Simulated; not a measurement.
Species: CHO, net charge 0, doublet state. 
Geometry from a B3LYP-D3(BJ)/def2-TZVP optimisation:
SMILES: [CH][O]
```xyz
3

C     -0.0532    -0.0464    -0.5816
O     -0.0624     0.0024     0.5892
H      0.8184     0.2590    -1.2239
```
Charge 0, spin multiplicity 2.

Property: vertical electron affinity (to the singlet state of charge -1; a negative value means that the extra electron is unbound and the number depends on the basis; each state is the SCF solution reached for its spin; for the singlet the Hartree-Fock reference is unstable and T1 is 0.020), in eV. Conventions: valence correlation only, UHF/UKS for unpaired electrons, spin-orbit terms neglected. Non-relativistic. Anions need diffuse functions: plain sets have none, and the def2-D sets add few, on some elements no p functions. CBS(X,Y): correlation extrapolated as X^-3; Hartree-Fock from the larger set. The bracket is a focal-point correction in the basis named.

```
level                                                        program  vertical electron affinity (eV)
-----------------------------------------------------------  -------  -------------------------------
HF/def2-TZVPPD                                               unnamed                            -1.27
r2SCAN/def2-TZVPD                                            unnamed                            -0.42
BHLYP/def2-TZVPD                                             unnamed                            -0.39
wB97M-V/def2-TZVPD                                           unnamed                            -0.24
wB97X/def2-TZVPD                                             unnamed                            -0.29
MP2/def2-SVPD                                                unnamed                            -0.73
MP2/def2-QZVPPD                                              unnamed                            -0.35
MP2/CBS(aug-cc-pVTZ,aug-cc-pVQZ)                             unnamed                            -0.17
RI-MP2/aug-cc-pVTZ                                           unnamed                            -0.27
SCS-MP2/aug-cc-pVDZ                                          unnamed                            -0.42
SCS-MP2/def2-TZVPPD                                          unnamed                            -0.41
SCS-MP2/def2-QZVPPD                                          unnamed                            -0.31
CCSD/def2-SVPD                                               unnamed                            -0.65
CCSD/def2-TZVPPD                                             unnamed                            -0.41
CCSD/aug-cc-pVQZ                                             unnamed                            -0.23
CCSD(T)/aug-cc-pVDZ                                          unnamed                            -0.36
CCSD(T)/def2-SVPD                                            unnamed                            -0.63
CCSD(T)/aug-cc-pVTZ                                          unnamed                            -0.22
CCSD(T)/def2-TZVPPD                                          unnamed                            -0.38
RI-MP2/CBS(def2-TZVPPD,def2-QZVPPD)+[CCSD(T)-MP2]/def2-SVPD  unnamed                            -0.20
CCSD(T)/CBS(aug-cc-pVTZ,aug-cc-pVQZ)                         unnamed                            -0.14
```
